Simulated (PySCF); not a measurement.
SSi, charge -1, doublet, geometry from GFN2-xTB (a state made from the parent by changing its charge; the spin is typed, not shown lowest) (in this run its highest filled SCF level lies above zero, so its values depend strongly on the basis, on diffuse functions most of all). Base run: PySCF with B3LYP/STO-3G.

The PySCF input:
```python
from pyscf import gto, scf, dft

mol = gto.Mole()
mol.atom = '''
    Si   -0.00000000   -0.00000000   -1.11647694
    S     0.00000000    0.00000000    0.97691732
'''
mol.basis = 'sto-3g'
mol.charge = -1
mol.spin = 1
mol.verbose = 4
mol.build()

mf = dft.UKS(mol)
mf.xc = 'b3lyp'
mf.kernel()
```

Variants of this job, named by their change:

| change | ΔE vs base (eV) | <S^2> | SCF cycles | outcome |
|---|---|---|---|---|
| base | 0.00 | 0.756 | 10 | converged |
| charge = 0; multiplicity = 1 | -5.56 | 0.000 | 10 | converged |
| charge = -2; multiplicity = 1 | 15.89 | 0.000 | 7 | converged |
| charge = -1; multiplicity = 4; reference = restricted open-shell | - | - | 50 | not converged |
| reference = restricted open-shell | 0.01 | 0.750 | 8 | converged |
| charge = 1; multiplicity = 2 | ___ | ___ | 12 | converged |
| charge = -1; multiplicity = 4 | 3.30 | 3.751 | 8 | converged |
| charge = 0; multiplicity = 3; reference = restricted open-shell | -2.79 | 2.000 | 10 | converged |
| charge = 0; multiplicity = 3 | -2.02 | 2.009 | 10 | converged |
| charge = -1; multiplicity = 6 | 12.03 | 8.750 | 7 | converged |

Task: What belongs in the gaps?

Result: 
- charge = 1; multiplicity = 2, ΔE vs base (eV): 1.56
- charge = 1; multiplicity = 2, <S^2>: 0.755

Open shells are given as the SCF converged; they aren't shown to be the lowest states, and a large step between rows can be another state.

All states are at the same geometry, so the differences are vertical. Another spin state of an ion may lie lower. Anions depend strongly on diffuse functions, and one that lies above the neutral species isn't bound at this level. A row whose <S^2> is well above S(S+1) is a mixture of spin states.
